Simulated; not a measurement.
Charge is removed step by step from the 6s1/2 level of Md, starting from [Rn] 5f13 7s2. Method: Dirac Kohn-Sham, LDA (Slater exchange, Perdew-Wang correlation), spin-unpolarised, spherical densities, finite nucleus; open shells are shared between the two j in proportion to 2j + 1; Fermi nuclear charge, rms radius 5.89 fm (estimated from 0.836 A^(1/3) + 0.57 fm); computed with a radial shooting solver on a logarithmic mesh with Libxc functionals.

| removed (e) | E - E(0) (eV) | eigenvalue (eV) | E minus straight line (eV) |
|---|---|---|---|
| 0 | 0.000 | -61.611 | 0.000 |
| 0.125 | 7.790 | -63.037 | -0.661 |
| 0.25 | 15.761 | -64.501 | -1.141 |
| 0.375 | 23.917 | -66.000 | -1.436 |
| 0.5 | 32.262 | -67.530 | -1.542 |
| 0.625 | 40.801 | -69.089 | -1.454 |
| 0.75 | 49.535 | -70.675 | -1.170 |
| 0.875 | 58.470 | -72.285 | -0.687 |
| 1 | 67.608 | -73.919 | 0.000 |

Removing the whole electron costs 67.608 eV by Delta-SCF, against 61.611 eV from minus the eigenvalue at the starting occupation. Slater's transition state (half an electron removed) gives 67.530 eV. Integrating minus the eigenvalue over the occupation (Janak's theorem) gives 67.608 eV. The mean slope of the eigenvalue, de/dn, is 12.3 eV per electron.

Time and hardware: 9 timed runs behind this took 0.21 to 0.23 s of wall time each (median 0.22 s), on one thread (processor not recorded).
